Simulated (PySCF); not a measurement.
Ga₂, triplet, at a GFN2-xTB geometry (such geometries of metal compounds can be far from the true shape).

Here is a job for PySCF.
```python
from pyscf import gto, scf, dft

mol = gto.M(
    atom='''
Ga   -0.000000   -0.000000   -1.361419
Ga    0.000000    0.000000    1.361419
''',
    basis='def2-svpd',
    charge=0,
    spin=2,
    verbose=5,
)

mf = dft.UKS(mol)
mf.xc = 'b3lyp'
mf = mf.density_fit(auxbasis='def2-universal-jkfit')
mf.kernel()
mf.analyze()
```

Problem. What is the computed <S^2> (DF-B3LYP/def2-SVPD (PySCF))?

Solution. 2.004

Problem. What HOMO energy does DF-B3LYP/def2-SVPD give?

Solution. -4.13 eV

Problem. Give the dipole moment at the level DF-B3LYP/def2-SVPD.

Solution. 0.00 D

Problem. Give the total energy at the level DF-B3LYP/def2-SVPD.

Solution. -3849.2777 Eh

Problem. Give the nuclear repulsion energy at the level DF-B3LYP/def2-SVPD.

Solution. 186.7681 Eh

Problem. Give the number of basis functions at the level DF-B3LYP/def2-SVPD.

Solution. 76

These values belong to the state on which the SCF converged, which isn't shown to be the lowest.
